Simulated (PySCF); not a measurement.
Intended: HF2, charge -1, singlet, geometry from GFN2-xTB (in this run its highest filled SCF level lies above zero, so its values depend strongly on the basis, on diffuse functions most of all), PBE/def2-SVP run with PySCF.

Here is a job for PySCF.
```python
from pyscf import gto, scf, dft

mol = gto.M(
    atom='''
F    -0.000000   -0.000000   -1.140699
H     0.000000    0.000000    0.000000
F     0.000000    0.000000    1.140699
''',
    basis='def2-svp',
    charge=-1,
    spin=0,
    verbose=3,
)

mf = dft.RKS(mol)
mf.xc = 'pbe,lyp'
mf.kernel()
```

What the program printed (banner, timings and long lists left out):

```
converged SCF energy = -199.994238555686
```

### Question
Why isn't this the intended calculation, and what should change?

### Answer
The correlation part of another functional was typed. The run ends without an error, but with the wrong result: -199.99424 Eh against -199.95048 Eh for the correct input (-27.46 kcal/mol). Signs: functional in use pbe,lyp in place of pbe. Mend: 'pbe'.
```diff
 mf = dft.RKS(mol)
-mf.xc = 'pbe,lyp'
+mf.xc = 'pbe'
 mf.kernel()
```
